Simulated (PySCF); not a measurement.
trifluoromethane (CHF3), singlet, geometry from GFN2-xTB. Base run: M062X/cc-pVDZ (PySCF).

Input for PySCF:
```python
from pyscf import gto, scf, dft

mol = gto.Mole()
mol.atom = '''
    C     0.001846    0.001479    0.337026
    H     0.007891    0.006322    1.440843
    F     0.027274    1.242683   -0.133867
    F     1.061987   -0.646440   -0.131245
    F    -1.091368   -0.597932   -0.119665
'''
mol.basis = 'cc-pvdz'
mol.charge = 0
mol.spin = 0
mol.verbose = 4
mol.build()

mf = dft.RKS(mol)
mf.xc = 'm062x'
mf.kernel()
mf.analyze()
```

Each row names what was changed in the base input (with any setting that the change needs).

```csv
change,ΔE vs base (mEh),grid points,electrons on the grid
base,0.000,66712,34.00000
grids.radi_method = delley,0.019,71576,34.00000
"grids.atom_grid = (50, 194)",-0.114,33000,34.00004
grids.level = 1,-0.100,23552,33.99998
grids.prune = off,0.001,105704,34.00000
grids.level = 2,0.024,51392,34.00000
grids.prune = dft.gen_grid.treutler_prune,-0.060,57928,34.00000
grids.level = 5,-0.023,198152,34.00000
small_rho_cutoff = 0,0.000,66712,34.00000
grids.becke_scheme = stratmann,-0.025,66712,34.00002
grids.level = 0,179.8,4968,34.00971
```
